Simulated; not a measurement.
A set of 12 reactions (silylene extrusion), with CCSD(T)/CBS values in kJ/mol:

```tsv
reaction	ΔE
`C[Si](O)(F)F` → F₂ + `C[Si]O`	1060.7
`N=C[SiH2]O` → `N=CO` + `[SiH2]`	327.3
`O[Si](O)(F)[SiH2]F` → `O[Si](O)(F)F` + `[SiH2]`	188.0
`N[SiH2][GeH3]` → GeH₄ + `N[SiH]`	166.4
`O[Si](O)(F)CF` → `OCF` + `O[Si]F`	290.0
`O[Si](O)(F)Cl` → `OF` + `O[Si]Cl`	834.0
`CC(F)[SiH2]F` → `CC(F)F` + `[SiH2]`	381.2
`C=C[SiH](Cl)Br` → `Cl[Si]Br` + `C=C`	156.1
`CC[SiH](F)[SiH3]` → `CC[SiH3]` + `F[SiH]`	204.6
`C=C[SiH](F)O[SiH3]` → `C=CF` + `[SiH]O[SiH3]`	435.0
`F[SiH](F)[GeH3]` → `F[Si]F` + GeH₄	146.1
`CC[SiH](F)[SiH3]` → `F[SiH3]` + `CC[SiH]`	237.2
```

Computed with an electronic-structure code on PBE0-D4/def2-TZVP structures; ΔE is electronic, products minus reactants. CBS: MP2 limit from def2 TZ/QZ plus the TZ coupled-cluster correction, frozen cores. Small cases extrapolate CCSD(T) itself. Functionals use def2-TZVPP. B3LYP here is the variant with VWN-RPA as its local correlation; programs differ in this. For Br, Ge outer-core shells are correlated without core-valence functions, which leaves a few kJ/mol of doubt a bond. Scalar relativity is left out up to krypton. One conformer a species, not always the lowest.

(1) Give the mean, mean absolute and largest difference (level minus CCSD(T)/CBS, kJ/mol) for: PBE-D4, r2SCAN-D4, PBE0-D4, ωB97M-V, B2PLYP, PBE, r2SCAN, PBE0, B3LYP, MP2/def2-TZVPP, HF/def2-QZVPP, MP2/def2-QZVPP, MP2/CBS(def2), CCSD/CBS(def2). (Best estimate.)

The largest T1 diagnostic in the set is 0.015, for `N[SiH]` (customary mark 0.02).

CCSD(T)/CBS is a level of theory with its own doubt, and the functionals carry their triple-zeta basis error, so these figures describe this set and don't rank the functionals.

Results:

(1) The program gave:
| level | mean | mean absolute | largest |
| --- | --- | --- | --- |
| PBE-D4 | -18.3 | 25.7 | -76.4 |
| r2SCAN-D4 | 9.3 | 12.1 | 23.9 |
| PBE0-D4 | 0.4 | 13.5 | -28.8 |
| ωB97M-V | -14.1 | 14.1 | -31.3 |
| B2PLYP | -12.0 | 12.0 | -24.4 |
| PBE | -26.5 | 29.7 | -83.9 |
| r2SCAN | 7.1 | 10.4 | 21.2 |
| PBE0 | -6.8 | 14.3 | -35.1 |
| B3LYP | -27.5 | 27.5 | -54.8 |
| MP2/def2-TZVPP | 11.5 | 11.5 | 30.2 |
| HF/def2-QZVPP | -5.8 | 20.9 | 57.7 |
| MP2/def2-QZVPP | 17.5 | 17.5 | 43.3 |
| MP2/CBS(def2) | 21.2 | 21.2 | 49.0 |
| CCSD/CBS(def2) | 0.4 | 3.8 | 12.7 |

Wall-clock times of runs on species here (2 to 14 atoms): PBE-D4/def2-TZVPP single point (32 runs), 0.3 to 4.5 s each on 2 to 4 threads, plus one NVIDIA H100 GPU for one of the runs; B97M-V/def2-TZVPP single point (29 runs), 0.55 to 15 s each on 2 to 4 threads, plus one NVIDIA H100 GPU for one of the runs; CCSD(T)/def2-TZVPP single point (32 runs), 0.35 s to 8 min each on 2 to 4 threads, plus one NVIDIA H100 GPU for 2 of the runs; PBE0-D4/def2-TZVP vibrational analysis (29 runs), 0.9 s to 4.4 min each on 2 to 4 threads, plus one NVIDIA H100 GPU for one of the runs. They ran on various AMD EPYC, Arm Neoverse and Intel Xeon processors (where recorded). Some hosts and some GPUs were shared, and the program was a development build.
